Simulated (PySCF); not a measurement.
Potential energy of ThC along the bond

Set-up: PySCF, spin-free X2C with a Gaussian nucleus, basis sets Th ANO-RCC-VDZP, C ANO-RCC-VDZP. Energies in eV from Th (6d2 7s2) + C in their ground configurations at the same level. State: triplet, about 0.3 electrons in the 5f shell (Mulliken).

```csv
R (Å),ωB97X,PBE
1.700,-2.936,-3.700
1.779,-3.869,-4.706
1.858,-4.373,-5.289
1.918,-4.538,-5.517
1.977,-4.562,-5.607
2.036,-4.474,-5.587
2.115,-4.229,-5.432
2.214,-3.799,-5.091
2.333,-3.258,-4.552
```

Question: Put a parabola through the three lowest points of the ωB97X curve and estimate Re, k and ωe (reduced mass 11.41 u; 1 eV/Å² = 0.16022 mdyn/Å; ωe = 1302.8·√(k/μ) cm⁻¹).

Answer: Through R = 1.918, 1.977, 2.036 Å the second-order coefficient is 16.1 eV/Å², so Re ≈ 1.960 Å, k ≈ 5.15 mdyn/Å and ωe ≈ 876 cm⁻¹. A polynomial fit of higher order to the unrounded ωB97X energies gives Re = 1.958 Å, k = 5.49 mdyn/Å, ωe = 904 cm⁻¹; anharmonicity and rounding make the difference.

The higher-order fit for each curve: ωB97X: Re = 1.958 Å, ωe = 904 cm⁻¹, De = 4.57 eV; PBE: Re = 1.994 Å, ωe = 829 cm⁻¹, De = 5.61 eV.

⟨S²⟩ of the unrestricted solution departs from its pure value on part of the curve, where spin states mix. Spin–orbit coupling is left out, which matters for elements this heavy, above all for dissociation energies. With d or f electrons several states lie close, and the lowest PBE0 determinant need not be the measured ground state.
